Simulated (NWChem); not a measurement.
```tsv
	SMILES	formula	geometry optimised at
A	SBS	BH3S2	PBE0/def2-SVP
B	[SH][AlH][SH]	AlH3S2	PBE0/def2-SVP
C	[F][Na]	NaF	PBE0/def2-SVP
D	[SH][GaH][SH]	GaH3S2	PBE0/def2-SVP
```

Q: Rank by static isotropic polarisability, lowest first, as NWChem gives it at B3LYP/def2-SVPD. Flexible species stand in one conformer each, which need not be the lowest.

A: C (12.8 bohr³), A (59.4 bohr³), B (72.7 bohr³), D (75.6 bohr³)
